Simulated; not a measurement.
Consider the substitution at a C–Si bond: `F[SiH](F)[CH2][GeH3]` + CH₃NH₂ → `CN[CH2][GeH3]` + `F[SiH2]F`.

Program: an electronic-structure code. Geometries: PBE0-D4/def2-TZVP. ΔE: electronic, gas phase. CBS: MP2 limit from def2 TZ/QZ plus the TZ coupled-cluster correction, frozen cores. This one scheme is used for every species. Functionals use def2-TZVPP. For Ge outer-core shells are correlated without core-valence functions, which leaves a few kJ/mol of doubt a bond. Scalar relativity is left out up to krypton. One conformer a species, not always the lowest.

`F[SiH](F)[CH2][GeH3]`:

Z-matrix (Å, degrees):
```
Si
F 1 1.591
C 1 1.835 2 109.7
F 1 1.591 2 106.5 3 119.8
H 1 1.477 2 107.9 3 -124.8
Ge 3 1.967 1 114.6 2 -56.5
H 3 1.094 1 109.7 2 65.4
H 3 1.095 1 108.7 2 -177.4
H 6 1.537 3 109.1 1 -169.6
H 6 1.538 3 109.7 1 -50.1
H 6 1.535 3 109.8 1 70.2
```

CH₃NH₂:

Cartesian coordinates in Å:
```
C 0.394 0.371 -0.172
N -0.588 -0.418 0.552
H 0.556 0.077 -1.219
H 1.356 0.314 0.342
H 0.091 1.421 -0.164
H -0.320 -1.394 0.566
H -1.490 -0.370 0.096
```

`CN[CH2][GeH3]`:

```xyz
13

C     1.228   -1.645   -0.052
N     0.224   -0.694   -0.476
C    -0.044    0.329    0.511
Ge   -1.428    1.566   -0.129
H     0.851   -2.216    0.802
H     2.180   -1.179    0.255
H     1.433   -2.352   -0.858
H     0.502   -0.269   -1.351
H    -0.428   -0.147    1.420
H     0.849    0.903    0.815
H    -2.784    0.851   -0.243
H    -1.026    2.090   -1.522
H    -1.559    2.763    0.829
```

`F[SiH2]F`:

Cartesian coordinates in Å:
```
F 0.821 0.040 -1.319
Si -0.008 -0.045 0.030
F -0.550 1.408 0.363
H -1.162 -0.937 -0.186
H 0.900 -0.466 1.112
```

| level | ΔE (kcal/mol) | difference from CCSD(T)/CBS |
| --- | --- | --- |
| PBE-D4 | 22.2 | -0.7 |
| ωB97X-V | 22.2 | -0.7 |
| ωB97M-V | 23.2 | 0.3 |
| PBE0 | 22.8 | -0.1 |
| HF/def2-TZVPP | 21.6 | -1.3 |
| MP2/def2-TZVPP | 22.6 | -0.3 |
| CCSD/def2-TZVPP | 22.3 | -0.6 |
| MP2/def2-QZVPP | 23.0 | 0.1 |
| SCS-MP2/def2-QZVPP | 22.0 | -0.9 |
| HF/CBS(def2) | 21.6 | -1.3 |
| CCSD(T)/CBS | 22.9 | 0 |

Largest T1 diagnostic among the species: 0.012.

From PBE to PBE0 (25 % exact exchange), in def2-TZVPP and without D4, ΔE moves by +0.8 kcal/mol.

CCSD(T)/CBS has its own doubt, a few kJ/mol and more with outer-core shells, so smaller differences from it don't rank the levels.

Wall times of runs on species here (5 to 13 atoms): PBE-D4/def2-TZVPP single point (4 runs), 0.55 to 5.5 s each on 2 to 4 threads; B97M-V/def2-TZVPP single point (2 runs), 1.9 to 3.6 s each on 2 to 4 threads; wB97X-V/def2-TZVPP single point (4 runs), 1.4 to 14 s each on 2 to 4 threads; CCSD(T)/def2-TZVPP single point (4 runs), 1.7 s to 5.4 min each on 2 to 4 threads, plus one NVIDIA H100 GPU for one of the runs; CCSD(T)/def2-QZVPP single point, 11 s on 4 threads; PBE0-D4/def2-TZVP vibrational analysis (2 runs), 4.1 to 25 s each on 2 to 4 threads. They ran on various AMD EPYC and Arm Neoverse processors (where recorded). Some hosts and some GPUs were shared, and the program was a development build.
